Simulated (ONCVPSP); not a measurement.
**plutonium (Pu): ONCV pseudisation with PBE, fully relativistic reference atom.**

Input for ONCVPSP 4.0.1:

```
# ATOM AND REFERENCE CONFIGURATION
# atsym  z   nc   nv     iexc    psfile
  Pu 94.00   13    3        4      upf
#
#   n    l    f
    1    0    2.00
    2    0    2.00
    2    1    6.00
    3    0    2.00
    3    1    6.00
    3    2   10.00
    4    0    2.00
    4    1    6.00
    4    2   10.00
    4    3   14.00
    5    0    2.00
    5    1    6.00
    5    2   10.00
    5    3    5.00
    6    0    2.00
    6    1    6.00
#
# PSEUDOPOTENTIAL AND OPTIMIZATION
# lmax
    3
#
#   l,   rc,      ep,       ncon, nbas, qcut
    0    2.50    0.00    4    8    6.10
    1    1.75    0.00    4    8    4.00
    2    2.15    0.25    4    8    4.50
    3    1.85    0.00    3    8   10.20
#
# LOCAL POTENTIAL
# lloc, lpopt,  rc(5),   dvloc0
    4    5    1.15    0.00
#
# VANDERBILT-KLEINMAN-BYLANDER PROJECTORs
# l, nproj, debl
    0    2    1.30
    1    1    1.30
    2    1    2.00
    3    1    3.00
#
# MODEL CORE CHARGE
# icmod, fcfact, rcfact
    3    5.00    1.55
#
# LOG DERIVATIVE ANALYSIS
# epsh1, epsh2, depsh
   -4.00    5.00    0.02
#
# OUTPUT GRID
# rlmax, drl
    6.00    0.01
#
# TEST CONFIGURATIONS
# ncnf
    4
# nvcnf
#   n    l    f
    4
    5    3    6.00
    6    0    2.00
    6    1    6.00
    7    0    2.00
#
    4
    5    3    6.00
    6    0    2.00
    6    1    6.00
    7    0    1.00
#
    3
    5    3    6.00
    6    0    2.00
    6    1    6.00
#
    3
    5    3    4.00
    6    0    2.00
    6    1    6.00
#
```

Command:

```bash
oncvpspr.x < Pu.dat > Pu.out
```

Resulting log (shortened: citation, most of the input echo, consistency checks and plot data are left out):

```
ONCVPSP  (Optimized Norm-Conservinng Vanderbilt PSeudopotential)
relativistic version 4.0.1

#   n    l    f        energy (Ha)
    1    0    2.00    -4.4882101D+03
    2    0    2.00    -8.4581417D+02
    2    1    6.00    -6.5915256D+02    -8.1588986D+02
    3    0    2.00    -2.1568499D+02
    3    1    6.00    -1.6581729D+02    -2.0214095D+02
    3    2   10.00    -1.3739633D+02    -1.4467002D+02
    4    0    2.00    -5.6352433D+01
    4    1    6.00    -4.0648470D+01    -5.0221817D+01
    4    2   10.00    -2.9230948D+01    -3.0977896D+01
    4    3   14.00    -1.6045752D+01    -1.6509534D+01
    5    0    2.00    -1.3354860D+01
    5    1    6.00    -8.6133503D+00    -1.0939460D+01
    5    2   10.00    -4.7445724D+00    -5.0912106D+00
    5    3    5.00    -1.0150444D+00    -1.0568274D+00
    6    0    2.00    -2.7563849D+00
    6    1    6.00    -1.6550058D+00    -2.0456080D+00

Reference configufation results
  iterations    19
  all-electron total energy (Ha)   -2.96905648D+04

Begin loop to  construct optimized pseudo wave functions
and semi-local pseudopoentials for all angular momenta

WARNING wellstate: moderately localized bound state found for n= 7 l=  0
WARNING scattering state with energy  0.05000000
WARNING will be used for the first projector

   Wellstate for l =  0  n =  9 kap= -1
     eigenvalue =   0.0500
     asymptotic potential =   0.5500
     half-point radius =  7.9619

Calculating optimized projector #   1

 for l=   0

    Fraction of norm inside rc  0.982595
    Optimizing pswf for qcut=   6.11 a_B^-1,  ecut=  18.64 Ha
    Residual kinetic energy error=  2.29D-08 Ha

    Energy error per electron        Cutoff
         Ha          eV             Ha
         0.01000     0.27211        7.66
         0.00100     0.02721       10.53
         0.00010     0.00272       12.79
         0.00001     0.00027       14.59

Calculating optimized projector #   2

 for l=   0

    Fraction of norm inside rc  0.077658
    Optimizing pswf for qcut=   6.11 a_B^-1,  ecut=  18.64 Ha
    Residual kinetic energy error=  7.46D-08 Ha

    Energy error per electron        Cutoff
         Ha          eV             Ha
         0.01000     0.27211        6.83
         0.00100     0.02721       10.59
         0.00010     0.00272       13.21
         0.00001     0.00027       15.33

Calculating optimized projector #   1

 for l=   1

    Fraction of norm inside rc  0.516517
    Optimizing pswf for qcut=   3.99 a_B^-1,  ecut=   7.96 Ha
    Residual kinetic energy error=  1.52D-02 Ha

    Energy error per electron        Cutoff
         Ha          eV             Ha
         0.01000     0.27211        9.27
         0.00100     0.02721       54.38
         0.00010     0.00272       67.03
         0.00001     0.00027       86.60

Calculating optimized projector #   1

 for l=   1

    Fraction of norm inside rc  0.684301
    Optimizing pswf for qcut=   3.99 a_B^-1,  ecut=   7.96 Ha
    Residual kinetic energy error=  1.29D-02 Ha

    Energy error per electron        Cutoff
         Ha          eV             Ha
         0.01000     0.27211        9.28
         0.00100     0.02721       57.61
         0.00010     0.00272       69.13
         0.00001     0.00027       92.91

WARNING wellstate: moderately localized bound state found for n= 6 l=  2
WARNING scattering state with energy  0.05000000
WARNING will be used for the first projector

   Wellstate for l =  2  n =  7 kap= -3
     eigenvalue =   0.0500
     asymptotic potential =   0.5500
     half-point radius =  3.4942

Calculating optimized projector #   1

 for l=   2

    Fraction of norm inside rc  0.138797
    Optimizing pswf for qcut=   4.49 a_B^-1,  ecut=  10.10 Ha
    Residual kinetic energy error=  2.27D-04 Ha

    Energy error per electron        Cutoff
         Ha          eV             Ha
         0.01000     0.27211        4.12
         0.00100     0.02721        5.72
         0.00010     0.00272       17.45
         0.00001     0.00027       47.63

   Wellstate for l =  2  n =  6 kap=  2
     eigenvalue =   0.2500

Calculating optimized projector #   1

 for l=   2

    Fraction of norm inside rc  0.491907
    Optimizing pswf for qcut=   4.49 a_B^-1,  ecut=  10.10 Ha
    Residual kinetic energy error=  2.23D-04 Ha

    Energy error per electron        Cutoff
         Ha          eV             Ha
         0.01000     0.27211        4.33
         0.00100     0.02721        5.80
         0.00010     0.00272       16.98
         0.00001     0.00027       46.59

Calculating optimized projector #   1

 for l=   3

    Fraction of norm inside rc  0.838999
    Optimizing pswf for qcut=  10.21 a_B^-1,  ecut=  52.10 Ha
    Residual kinetic energy error=  8.38D-08 Ha

    Energy error per electron        Cutoff
         Ha          eV             Ha
         0.01000     0.27211       31.56
         0.00100     0.02721       37.32
         0.00010     0.00272       41.97
         0.00001     0.00027       45.75

Calculating optimized projector #   1

 for l=   3

    Fraction of norm inside rc  0.853898
    Optimizing pswf for qcut=  10.21 a_B^-1,  ecut=  52.10 Ha
    Residual kinetic energy error=  9.58D-08 Ha

    Energy error per electron        Cutoff
         Ha          eV             Ha
         0.01000     0.27211       31.90
         0.00100     0.02721       37.56
         0.00010     0.00272       42.17
         0.00001     0.00027       45.90

Construct Vanderbilt / Kleinmman-Bylander projectors

B matrix Hermiticity error, ll=  0  kap= -1
   1   2    2.3144D-04

  Orthonormal projector coefficients  1.4266E+01  1.3643E+00

 Orthonormal scalar projector coefficients, l =  1
  8.0114E+00  5.4428E-02

 Orthonormal spin-orbit projector coefficients, l =  1
 -1.1836E+00  7.3682E-01

 Orthonormal scalar projector coefficients, l =  2
  4.7117E+00  5.7618E-04

 Orthonormal spin-orbit projector coefficients, l =  2
  2.5601E-01 -7.0695E-03

 Orthonormal scalar projector coefficients, l =  3
 -2.6583E+00 -3.0506E-03

 Orthonormal spin-orbit projector coefficients, l =  3
 -7.3792E-02  3.6632E-02

Model core correction analysis
  based on d2Exc/dn_idn_j

d2excae - all-electron derivatives

   -1.384549D-02   -1.317377D-02   -1.015174D-02
   -1.317369D-02   -1.829482D-02   -1.458973D-02
   -1.015166D-02   -1.458973D-02   -1.564056D-02

d2excps - pseudofunction derivatives with no core correction

   -3.115613D-02   -2.711400D-02   -1.844721D-02
   -2.711346D-02   -2.882814D-02   -2.025966D-02
   -1.844741D-02   -2.025944D-02   -2.213658D-02

rms 2nd derivative error    1.076714E-02

rmatch, rhocmatch    1.1197    7.6074

Teter function model core charge with specified parameters

d2excps - pseudofunction derivatives with core correction

   -1.719408D-02   -1.566808D-02   -1.244039D-02
   -1.566809D-02   -1.596731D-02   -1.403117D-02
   -1.244028D-02   -1.403105D-02   -1.724159D-02

rms 2nd derivative error    2.179120E-03

Pseudoatom total energy  -70.605445

Diagnostic tests using Vanderbilt-Kleinman-Bylander pseudopotentials
  relativistic with J = L +/- 1/2 projectors

   l  kap   rcore       rmatch      e in        delta e    norm test   slope test

   0  -1   2.5109152   2.5871520  -2.7563849   0.0000012   1.0001720   1.0001594
   0  -1   2.5109152   2.5871520   0.0500000   0.0000074   1.0001304   1.0001304

   1  -2   1.7536915   1.8069374  -1.6550058  -0.0000118   0.9999989   1.0000381
   1   1   1.7536915   1.8069374  -2.0456080  -0.0000032   0.9999990   1.0000030

   2  -3   2.1621336   2.2277807   0.0500000   0.0000028   1.0000019   1.0000019
   2   2   2.1621336   2.2277807  -0.8048648   0.0000045   1.0000130   1.0000130

   3  -4   1.8506957   1.9068869  -1.0150444  -0.0000093   0.9999916   1.0000121
   3   3   1.8506957   1.9068869  -1.0568274  -0.0000012   1.0000056   0.9999774

Diagnostic tests using Vanderbilt-Kleinman-Bylander pseudopotentials
  relativistic with scalar and spin-orbit non-local projectors

   l  kap   rcore       rmatch      e in        delta e    norm test   slope test

   0  -1   2.5109152   2.5871520  -2.7563849   0.0000012   1.0001720   1.0001594
   0  -1   2.5109152   2.5871520   0.0500000   0.0000074   1.0001304   1.0001304

   1  -2   1.7536915   1.8069374  -1.6550058  -0.0000118   0.9999989   1.0000381
   1   1   1.7536915   1.8069374  -2.0456080  -0.0000032   0.9999990   1.0000030

   2  -3   2.1621336   2.2277807   0.0500000  -0.0000941   0.9999725   0.9999725
   2   2   2.1621336   2.2277807  -0.8048648  -0.0001108   1.0000576   1.0000576

   3  -4   1.8506957   1.9068869  -1.0150444  -0.0000093   0.9999916   1.0000121
   3   3   1.8506957   1.9068869  -1.0568274  -0.0000012   1.0000056   0.9999774

Ghost test for J = L + 1/2

 Testing for bound ghosts
   n   l    E NL Schr. Eq   E Basis Diag.   E Cutoff

       0                       -8.872707     42.16  WARNING - GHOST(-)
   1   0       -2.756384       -2.756381     42.16

       1                       -5.196020     72.34  WARNING - GHOST(-)
   2   1       -1.655018       -1.654719     72.34

       2                       -0.853602     55.04  WARNING - GHOST(-)
       2                       -0.346877     55.04  WARNING - GHOST(-)
       2                       -0.215882     55.04  WARNING - GHOST(-)

   4   3       -1.015054       -1.014889     86.67

 Testing for highly-localized positive-energy ghosts
       l    <radius>/rc     E Basis Diag.   E Cutoff

Ghost test for J = L - 1/2

 Testing for bound ghosts
   n   l    E NL Schr. Eq   E Basis Diag.   E Cutoff

       0                       -8.872707     42.16  WARNING - GHOST(-)
   1   0       -2.756384       -2.756381     42.16

       1                       -3.663635     72.34  WARNING - GHOST(-)
   2   1       -2.045611       -2.045511     72.34

       2                       -0.854245     55.04  WARNING - GHOST(-)
       2                       -0.776183     55.04  WARNING - GHOST(-)
       2                       -0.236188     55.04  WARNING - GHOST(-)

   4   3       -1.056829       -1.056705     86.67

 Testing for highly-localized positive-energy ghosts
       l    <radius>/rc     E Basis Diag.   E Cutoff

Test configuration 0

   n   l kap    f        eae           eps        diff
   1   0  -1  2.0000-4488.21007422
   2   0  -1  2.0000 -845.81417182
   2   1  -2  4.0000 -659.15256120
   2   1   1  2.0000 -815.88986447
   3   0  -1  2.0000 -215.68499280
   3   1  -2  4.0000 -165.81728587
   3   1   1  2.0000 -202.14094612
   3   2  -3  6.0000 -137.39633484
   3   2   2  4.0000 -144.67002258
   4   0  -1  2.0000  -56.35243272
   4   1  -2  4.0000  -40.64847037
   4   1   1  2.0000  -50.22181681
   4   2  -3  6.0000  -29.23094841
   4   2   2  4.0000  -30.97789619
   4   3  -4  8.0000  -16.04575189
   4   3   3  6.0000  -16.50953420
   5   0  -1  2.0000  -13.35485973
   5   1  -2  4.0000   -8.61335033
   5   1   1  2.0000  -10.93946019
   5   2  -3  6.0000   -4.74457236
   5   2   2  4.0000   -5.09121059
   5   3  -4  2.8571   -1.01504443   -1.01505370   -9.27E-06
   5   3   3  2.1429   -1.05682736   -1.05682852   -1.16E-06
   6   0  -1  2.0000   -2.75638487   -2.75638364    1.23E-06
   6   1  -2  4.0000   -1.65500581   -1.65501758   -1.18E-05
   6   1   1  2.0000   -2.04560804   -2.04561126   -3.22E-06

    Total energies and differences
      AE_ref= -2.96905648E+04  AE_tst= -2.96905648E+04  dif=  0.00E+00
      PS_ref= -7.06054445E+01  PS_tst= -7.06054445E+01  dif=  1.28E-13
      PSP excitation error= -1.28E-13

Test configuration 1

psatom_r: WARNING lschvkbb convergence error n,l,kap,iter=   4   3  -4

2
ea(ii),et,emin,emax -8.281154E-02 -7.453038E-02 -7.453038E-02 -7.453038E-02

psatom_r: WARNING lschvkbb convergence error n,l,kap,iter=   4   3  -4

3
ea(ii),et,emin,emax -8.281154E-02 -7.453038E-02 -7.453038E-02 -7.453038E-02

psatom_r: WARNING lschvkbb convergence error n,l,kap,iter=   1   0  -1

3
ea(ii),et,emin,emax -1.807750E+00 -1.988525E+00 -1.988525E+00 -1.988525E+00

psatom_r: WARNING lschvkbb convergence error n,l,kap,iter=   2   1  -2

3
ea(ii),et,emin,emax -7.588918E-01 -8.347810E-01 -8.347810E-01 -8.347810E-01

psatom_r: WARNING lschvkbb convergence error n,l,kap,iter=   2   0  -1

3
ea(ii),et,emin,emax -1.615732E-01 -1.777305E-01 -1.777305E-01 -1.777305E-01
run_config_r: WARNING for fully non-local PS atom,
 WARNING no output for configuration 2

Test configuration 2

   n   l kap    f        eae           eps        diff
   1   0  -1  2.0000-4487.42653148
   2   0  -1  2.0000 -845.02347532
   2   1  -2  4.0000 -658.36192058
   2   1   1  2.0000 -815.10090782
   3   0  -1  2.0000 -214.88673365
   3   1  -2  4.0000 -165.01895992
   3   1   1  2.0000 -201.34313892
   3   2  -3  6.0000 -136.59826038
   3   2   2  4.0000 -143.87221782
   4   0  -1  2.0000  -55.55565574
   4   1  -2  4.0000  -39.85212131
   4   1   1  2.0000  -49.42506507
   4   2  -3  6.0000  -28.43456592
   4   2   2  4.0000  -30.18143558
   4   3  -4  8.0000  -15.24856125
   4   3   3  6.0000  -15.71228094
   5   0  -1  2.0000  -12.56102618
   5   1  -2  4.0000   -7.82353152
   5   1   1  2.0000  -10.14654016
   5   2  -3  6.0000   -3.96129778
   5   2   2  4.0000   -4.30626768
   5   3  -4  3.4286   -0.27797691   -0.27649743    1.48E-03
   5   3   3  2.5714   -0.31546235   -0.31397636    1.49E-03
   6   0  -1  2.0000   -2.01957379   -2.01186698    7.71E-03
   6   1  -2  4.0000   -0.96364528   -0.96303666    6.09E-04
   6   1   1  2.0000   -1.32667654   -1.32411407    2.56E-03
   7   0  -1  1.0000   -0.32844564   -0.32792284    5.23E-04

    Total energies and differences
      AE_ref= -2.96905648E+04  AE_tst= -2.96917834E+04  dif= -1.22E+00
      PS_ref= -7.06054445E+01  PS_tst= -7.18225226E+01  dif= -1.22E+00
      PSP excitation error= -1.46E-03

Test configuration 3

   n   l kap    f        eae           eps        diff
   1   0  -1  2.0000-4487.68903455
   2   0  -1  2.0000 -845.28403522
   2   1  -2  4.0000 -658.62243420
   2   1   1  2.0000 -815.36178202
   3   0  -1  2.0000 -215.14582071
   3   1  -2  4.0000 -165.27801556
   3   1   1  2.0000 -201.60231101
   3   2  -3  6.0000 -136.85736359
   3   2   2  4.0000 -144.13137317
   4   0  -1  2.0000  -55.81486267
   4   1  -2  4.0000  -40.11134657
   4   1   1  2.0000  -49.68427366
   4   2  -3  6.0000  -28.69376494
   4   2   2  4.0000  -30.44063728
   4   3  -4  8.0000  -15.50762059
   4   3   3  6.0000  -15.97133626
   5   0  -1  2.0000  -12.82019518
   5   1  -2  4.0000   -8.08303642
   5   1   1  2.0000  -10.40578459
   5   2  -3  6.0000   -4.22132188
   5   2   2  4.0000   -4.56615495
   5   3  -4  3.4286   -0.53742535   -0.53593651    1.49E-03
   5   3   3  2.5714   -0.57538723   -0.57394254    1.44E-03
   6   0  -1  2.0000   -2.28265448   -2.27433633    8.32E-03
   6   1  -2  4.0000   -1.22419422   -1.22301650    1.18E-03
   6   1   1  2.0000   -1.58935666   -1.58620015    3.16E-03

    Total energies and differences
      AE_ref= -2.96905648E+04  AE_tst= -2.96913523E+04  dif= -7.87E-01
      PS_ref= -7.06054445E+01  PS_tst= -7.13920856E+01  dif= -7.87E-01
      PSP excitation error= -8.23E-04

Test configuration 4

   n   l kap    f        eae           eps        diff
   1   0  -1  2.0000-4488.80581312
   2   0  -1  2.0000 -846.42149715
   2   1  -2  4.0000 -659.75987290
   2   1   1  2.0000 -816.49453858
   3   0  -1  2.0000 -216.30402424
   3   1  -2  4.0000 -166.43637725
   3   1   1  2.0000 -202.75931246
   3   2  -3  6.0000 -138.01509791
   3   2   2  4.0000 -145.28838418
   4   0  -1  2.0000  -56.96799789
   4   1  -2  4.0000  -41.26315068
   4   1   1  2.0000  -50.83735987
   4   2  -3  6.0000  -29.84563746
   4   2   2  4.0000  -31.59277724
   4   3  -4  8.0000  -16.66178481
   4   3   3  6.0000  -17.12570266
   5   0  -1  2.0000  -13.96330615
   5   1  -2  4.0000   -9.21478591
   5   1   1  2.0000  -11.54630414
   5   2  -3  6.0000   -5.33548097
   5   2   2  4.0000   -5.68479462
   5   3  -4  2.2857   -1.55343430   -1.55544947   -2.02E-03
   5   3   3  1.7143   -1.59899478   -1.60085560   -1.86E-03
   6   0  -1  2.0000   -3.27920807   -3.29197861   -1.28E-02
   6   1  -2  4.0000   -2.12739937   -2.12943850   -2.04E-03
   6   1   1  2.0000   -2.54762644   -2.55213239   -4.51E-03

    Total energies and differences
      AE_ref= -2.96905648E+04  AE_tst= -2.96892663E+04  dif=  1.30E+00
      PS_ref= -7.06054445E+01  PS_tst= -6.93059194E+01  dif=  1.30E+00
      PSP excitation error= -9.93E-04
```

Note: ghosts flagged at negative energy: s at -241.4 eV, p3/2 at -141.4 eV, p1/2 at -99.7 eV (a further GHOST(-) flag falls on a real empty level of the atom); no localised positive-energy state flagged. A true bound ghost makes a file unfit for plane-wave use.

The run took about 8.3 s on one core of a shared server CPU.
